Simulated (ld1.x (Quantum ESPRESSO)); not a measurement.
Transferability test, TM potential for francium (Fr)

```json
{
  "Element": "Fr",
  "Generator": "ld1.x (Quantum ESPRESSO) 7.5",
  "Type": "norm-conserving Troullier–Martins (Kleinman–Bylander form)",
  "Functional": "PBEsol",
  "Relativity": "fully relativistic",
  "Frozen core": "[Xe] 4f14 5d10 6s2",
  "Valence charge": "7",
  "Reference configuration": "6p6 6d0 7s0.5 7p0 (charge +0.5)",
  "Partial waves": "7s (bound): rc 3.40 bohr; 6p (bound): rc 2.35 bohr; 6d (bound, empty): rc 4.00 bohr",
  "Local potential": "the d channel",
  "Core correction": "Bessel-smoothed model core, default radius (core density twice the valence density)"
}
```

Open shells are filled in proportion to 2j + 1 (rel_dist='average').

Energies are relative to the spin-unpolarised reference configuration 6p6 6d0 7s0.5 7p0; without spin polarisation the order of configurations can differ from experiment. Not all tests gave a result: 3 of 6 tests not solved or not reliable. Left out of the table: 6p6 6d0 7s1 7p0 (solver errors, printed error -1.4 eV); 6p5 6d0 7s1 7p0 (solver errors, printed error -2.3 eV); 6p6 6d0.5 7s0.5 7p0 (pseudo-atom not self-consistent, printed error +459 meV). The d channel is local and has no spin–orbit splitting in the pseudo-atom.

| valence configuration | charge | ΔE all-electron (eV) | error AE − PS (meV) |
| --- | --- | --- | --- |
| 6p6 6d0 7s0 7p0 | +1 | 2.449 | -0.8 |
| 6p6 6d0 7s0 7p1 | 0 | 0.053 | +2.5 |
| 6p6 6d1 7s0 7p0 | 0 | 0.398 | -1.4 |

Levels in the configuration 6p6 6d0 7s0 7p0:

```json
{"level": "6p j=1/2", "all-electron (eV)": "-20.844", "pseudo (eV)": "-20.828"}
{"level": "6p j=3/2", "all-electron (eV)": "-16.200", "pseudo (eV)": "-16.189"}
```

Note: ghost state, extra bound levels that the all-electron valence spectrum of the same l lacks: s at -4.5 eV. A true bound ghost makes a file unfit for plane-wave use.

Time and hardware: the calculation behind this needed 2.5 s of wall time on one thread (processor not recorded).
